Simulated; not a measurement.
A set of 12 reactions (hydrolysis), with CCSD(T)/CBS values in kJ/mol:

```json
{"reaction": "`C=[C]([GaH2])C[SiH2]C` + H₂O → `C=[C](O)[GaH2]` + `C[SiH2]C`", "ΔE": "35.8"}
{"reaction": "`C[SiH2][SiH](Cl)Cl` + H₂O → `C[SiH2][SiH](O)Cl` + HCl", "ΔE": "4.1"}
{"reaction": "`C[CH2][Cd][CH2]C` + H₂O → `C[CH2][Cd][OH]` + `CC`", "ΔE": "-55.2"}
{"reaction": "`[NH]=[Ta]([OH])([OH])[Cl]` + H₂O → `[NH]=[Ta]([OH])([OH])[OH]` + HCl", "ΔE": "65.3"}
{"reaction": "`COB(N)O[SiH3]` + H₂O → `COB(N)O` + `O[SiH3]`", "ΔE": "7.3"}
{"reaction": "`OC[SiH2]F` + H₂O → `OC[SiH2]O` + H–F", "ΔE": "43.8"}
{"reaction": "`FC(F)=C(F)F` + H₂O → `OC(F)=C(F)F` + H–F", "ΔE": "-23.5"}
{"reaction": "`COB(Br)C(C)C` + H₂O → `COB(O)Br` + `CCC`", "ΔE": "-124.0"}
{"reaction": "`[CH3][SbH][OH]` + H₂O → `[OH][SbH][OH]` + CH₄", "ΔE": "-43.0"}
{"reaction": "`C=NC[SiH2]C` + H₂O → `C=NCO` + `C[SiH3]`", "ΔE": "69.2"}
{"reaction": "`[NH2][SnH2][SiH2]O` + H₂O → `[NH2][SnH2][OH]` + `O[SiH3]`", "ΔE": "8.1"}
{"reaction": "`C[N](C)[Mg][SH]` + H₂O → `C[N](C)[Mg][OH]` + H₂S", "ΔE": "18.8"}
```

Isolated molecules relaxed with PBE0-D4/def2-TZVP; ΔE leaves out vibrations. CCSD(T)/CBS is the MP2 limit (def2-TZVPP, def2-QZVPP) plus CCSD(T) − MP2 in def2-TZVPP, frozen cores. This one scheme is used for every species. DFT in def2-TZVPP. Elements past krypton have def2 core potentials. For Br, Cd, Ga, Mg, Sb, Sn, Ta outer-core shells are correlated without core-valence functions, which leaves a few kJ/mol of doubt a bond. Scalar relativity is left out up to krypton. One conformer a species, not always the lowest.

(1) Give the mean, mean absolute and largest difference (level minus CCSD(T)/CBS, kJ/mol) for: r2SCAN-D4, PBE0-D4, ωB97X-V, HF/def2-TZVPP, MP2/def2-TZVPP, SCS-MP2/def2-TZVPP, CCSD/def2-TZVPP, CCSD(T)/def2-TZVPP, HF/def2-QZVPP, MP2/def2-QZVPP, SCS-MP2/def2-QZVPP, HF/CBS(def2), MP2/CBS(def2), CCSD/CBS(def2). (Best estimate.)

The largest T1 diagnostic in the set is 0.019, for `[NH]=[Ta]([OH])([OH])[OH]` (customary mark 0.02).

CCSD(T)/CBS is a level of theory with its own doubt, and the functionals carry their triple-zeta basis error, so these figures describe this set and don't rank the functionals.

Results:

(1) The program gave:
```
             level   mean  mean absolute  largest
         r2SCAN-D4   -4.6            6.4    -18.2
           PBE0-D4    0.3            4.7     16.0
           ωB97X-V   -5.8            6.8    -15.0
     HF/def2-TZVPP  -13.1           15.6    -37.4
    MP2/def2-TZVPP    0.6            3.1      7.3
SCS-MP2/def2-TZVPP   -3.9            4.1    -13.4
   CCSD/def2-TZVPP   -3.4            4.4     -8.7
CCSD(T)/def2-TZVPP   -1.9            3.1     -6.4
     HF/def2-QZVPP  -13.6           16.3    -40.2
    MP2/def2-QZVPP    1.5            3.2      7.9
SCS-MP2/def2-QZVPP   -3.0            3.4    -13.0
      HF/CBS(def2)  -13.7           16.4    -40.5
     MP2/CBS(def2)    2.5            3.8      9.3
    CCSD/CBS(def2)   -1.5            2.0     -4.2
```

Wall times of runs on species here (2 to 17 atoms): PBE0-D4/def2-TZVPP single point (34 runs), 0.15 to 13 s each on 2 to 4 threads, plus one NVIDIA H100 GPU for 4 of the runs; CCSD(T)/def2-QZVPP single point (6 runs), 0.75 s to 4.8 min each on 2 threads; wB97X-V/def2-TZVPP single point (34 runs), 0.4 to 32 s each on 2 to 4 threads, plus one NVIDIA H100 GPU for 4 of the runs; MP2/def2-QZVPP single point (27 runs), 4.3 to 98 s each on 2 to 4 threads, plus one NVIDIA H100 GPU for 4 of the runs; CCSD(T)/def2-TZVPP single point (34 runs), 0.25 s to 15 min each on 2 to 4 threads, plus one NVIDIA H100 GPU for 4 of the runs; PBE0-D4/def2-TZVP vibrational analysis (30 runs), 0.8 s to 11 min each on 2 to 4 threads, plus one NVIDIA H100 GPU for one of the runs. They ran on various AMD EPYC and Arm Neoverse processors (where recorded). Some hosts and some GPUs were shared, so the times are rough. The program was a development build.
